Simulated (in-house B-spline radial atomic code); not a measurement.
## RPA and G0W0 on wB97X: the hassium ion Hs⁺

Configuration [Rn] 5f14 6d5 7s2, highest spin, mean-field start wB97X. Computed with a B-spline radial code for spherical atoms: all electrons, scalar-relativistic (spin-free one-electron X2C), finite nucleus, each spin shell either full or empty, empty states to l = 9 with an (l + 1/2)⁻⁴ tail; G0W0 by contour deformation at full frequency.

Without the two-electron picture change, the correlation of inner shells comes somewhat too large for so heavy an element.

Command:
```bash
python run_gw.py task.json out
```
Settings (radii: box in bohr, nucleus in fm):
```
Z                        108
electrons                107
configuration            [Rn] 5f14 6d5 7s2
hamiltonian              x2c
method                   wb97x
lmax                     9
rms_radius               5.96664
spin_polarised           True
box_radius               23.78
intervals                69
ion_configuration        [Rn] 5f14 6d5 7s1
```

Cost of the run: 32 s on 1 thread of Intel(R) Xeon(R) Platinum 8488C, with other jobs on the host.

Energies (hartree):

```csv
term,value
mean-field total,-42617.03256
Hartree-Fock functional on these orbitals,-42600.85931
direct second order,-11.526
second-order exchange,2.7759
SOSEX correction,2.6316
```

(1) What is the RPA correlation energy, and what remains with SOSEX?

Quasi-particle levels (eV):

```tsv
level	occupied	mean field	Σx - vxc	Σc	QP weight	G0W0
7s down	yes	-17.629	1.87	?	?	?
6d up	yes	-18.852	-1.60	-0.21	0.926	-20.662
7s up	yes	-19.315	-0.38	-1.11	0.930	-20.808
5f down	yes	-57.62	-7.30	3.70	0.881	-61.22
6d down	no	-8.176	3.47	-3.16	0.934	-7.868
```

G0W0 = mean field + (Σx - vxc) + Σc, with Σc (partial-wave tail included) taken at the quasi-particle energy. Only the outer levels were computed.

(2) Where does G0W0 put 7s down?

(3) What does it cost to remove one electron (to [Rn] 5f14 6d5 7s1) by differences of total energies, each species on its own start (correlation terms add to the Hartree-Fock functional)?

## Answers

(1) RPA gives -10.182 hartree (-2.59 eV per electron); RPA + SOSEX gives -7.5508, and the second-order doubles -8.7505 hartree (no singles). SOSEX takes back 26 % of the RPA value.

(2) At -17.839 eV, with Σc = -2.08 eV and a quasi-particle weight of 0.954. The tabulated removal energy is 18.2 ± 0.5 eV (NIST, semi-empirical); the calculation leaves out spin-orbit coupling, Breit and QED terms, and what these don't explain is the method's own error.

(3) wB97X 18.494 eV, Hartree-Fock functional 15.379 eV, + RPA 17.524 eV, + RPA + SOSEX 17.211 eV, + second order 18.369 eV. Tabulated: 18.2 ± 0.5 eV (NIST, semi-empirical); the calculation leaves out spin-orbit coupling, Breit and QED terms, and what these don't explain is the method's own error.
